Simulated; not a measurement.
Program: an electronic-structure code. Geometries: PBE0-D4/def2-TZVP. ΔE: electronic, gas phase. CCSD(T)/CBS adds triple-zeta CCSD(T) − MP2 to the extrapolated MP2 energy (def2 sets, frozen cores). Functionals use def2-TZVPP. B3LYP here is the variant with VWN-RPA as its local correlation; programs differ in this. For Ge outer-core shells are correlated without core-valence functions, which leaves a few kJ/mol of doubt a bond. Scalar relativity is left out up to krypton. Each species was taken in one conformer, which may not be the lowest.

Consider the redistribution: `[SiH3][GeH2][B](Cl)Cl` + `C#[C][GeH3]` → `Cl[B](Cl)[GeH3]` + `C#[C][GeH2][SiH3]`.

```
             level  ΔE (kJ/mol)
         r2SCAN-D4          6.9
          B3LYP-D4          5.8
               PBE          5.3
            r2SCAN          6.5
              PBE0          5.4
SCS-MP2/def2-TZVPP          6.8
   CCSD/def2-TZVPP          6.0
    CCSD/CBS(def2)          6.3
```

Problem. What does CCSD(T)/CBS give? (An estimate is asked.)

Solution. Computed: +7.0 kJ/mol. The listed levels differ from it by -0.1, -1.2, -1.7, -0.5, -1.6, -0.2, -1.0, -0.7 kJ/mol.

Largest T1 diagnostic among the species: 0.013.

In def2-TZVPP, CCSD(T) changes the Hartree–Fock value by +3.3 kJ/mol (the triples alone add +0.6 kJ/mol) and MP2 changes it by +4.8 kJ/mol.

CCSD(T)/CBS has its own doubt, a few kJ/mol and more with outer-core shells, so smaller differences from it don't rank the levels.

Wall times of runs on species here (7 to 10 atoms): PBE0-D4/def2-TZVPP single point (4 runs), 1.6 to 2.9 s each on 2 to 4 threads, plus one NVIDIA H100 GPU for one of the runs; PBE0-D4/def2-TZVP vibrational analysis (2 runs), 76 to 93 s each on 2 threads. They ran on AMD EPYC 7R13 or Arm Neoverse V1 (where recorded). Some hosts and some GPUs were shared, and the program was a development build.
